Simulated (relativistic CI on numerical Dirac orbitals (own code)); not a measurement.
**Inner-shell lines of Sr²⁺**

Method of calculation: Dirac-Coulomb-Breit CI, KLI orbitals optimised for each configuration, model QED, valence Slater integrals scaled by 0.85 (own radial code, finite nucleus).

Configurations in the expansion (outside the closed core [Ne] 3s2 3d10 4s2 4p6): 3p6, 3p5 4d, 3p5 5s, 3p5 5d. Levels of other configurations are missing.

The table holds the strongest lines. The upper levels have an inner-shell vacancy. Auger decay, open to those above the ionisation limit, is not computed, and radiative decays to configurations outside the model are missing too. Absolute energies can be off by a few tenths of a per cent, so close lines can change order. LS names give the leading component, which can be well under half, for lower levels too. Brackets number the levels in order of energy.

| E (eV) | Upper | Lower | A (s⁻¹) | gA (s⁻¹) |
| --- | --- | --- | --- | --- |
| 275.70 | 3p5 4d 3P°_1 [3] | 3p6 1S_0 [1] | 7.44e+09 | 2.23e+10 |
| 276.26 | 3p5 4d 1P°_1 [8] | 3p6 1S_0 [1] | 8.60e+10 | 2.58e+11 |
| 277.26 | 3p5 5s 1P°_1 [11] | 3p6 1S_0 [1] | 2.96e+10 | 8.87e+10 |
| 286.40 | 3p5 5d 3P°_1 [13] | 3p6 1S_0 [1] | 1.09e+09 | 3.26e+09 |
| 286.55 | 3p5 5d 1P°_1 [19] | 3p6 1S_0 [1] | 2.34e+10 | 7.01e+10 |
| 286.83 | 3p5 4d 3D°_1 [23] | 3p6 1S_0 [1] | 4.09e+10 | 1.23e+11 |
| 287.86 | 3p5 5s 3P°_1 [25] | 3p6 1S_0 [1] | 1.37e+10 | 4.11e+10 |
| 297.16 | 3p5 5d 3D°_1 [29] | 3p6 1S_0 [1] | 9.95e+09 | 2.98e+10 |

The run behind this took 0.27 s of wall time on one thread (processor not recorded).
